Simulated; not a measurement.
`[Cl][InH][GeH3]` + `N=CBO` → `OB/C=[N]/[GeH3]` + `[Cl][InH2]`  (cleavage of the Ge–In bond)

Gas-phase electronic energies from the program, PBE0-D4/def2-TZVP geometries. CCSD(T)/CBS adds triple-zeta CCSD(T) − MP2 to the extrapolated MP2 energy (def2 sets, frozen cores). DFT in def2-TZVPP. B3LYP here is the variant with VWN-RPA as its local correlation; programs differ in this. Elements past krypton have def2 core potentials. For Ge, In outer-core shells are correlated without core-valence functions, which leaves a few kJ/mol of doubt a bond. Scalar relativity is left out up to krypton. One conformer a species, not always the lowest.

CCSD(T)/CBS gives +75.0 kJ/mol.

Problem. Another level gave +68.5 kJ/mol. Which?
A. SCS-MP2/def2-TZVPP
B. CCSD/def2-TZVPP
C. PBE0/def2-TZVPP
D. B3LYP/def2-TZVPP

Solution. B. CCSD/def2-TZVPP 68.5, PBE0 78.5, SCS-MP2/def2-TZVPP 64.0, B3LYP 72.5 kJ/mol.

Largest T1 diagnostic among the species: 0.014.

In def2-TZVPP, CCSD(T) changes the Hartree–Fock value by +10.3 kJ/mol (the triples alone add −0.2 kJ/mol) and MP2 changes it by +10.8 kJ/mol.

CCSD(T)/CBS has its own doubt, a few kJ/mol and more with outer-core shells, so smaller differences from it don't rank the levels.

Wall-clock times of runs on species here (4 to 11 atoms): PBE0-D4/def2-TZVPP single point (4 runs), 0.8 to 4.2 s each; PBE0-D4/def2-TZVP vibrational analysis (3 runs), 5.5 s to 2.5 min each. They ran on 2 to 4 threads of AMD EPYC 7R13 or Arm Neoverse V1. The hosts were shared, so the times are rough. The program was a development build.
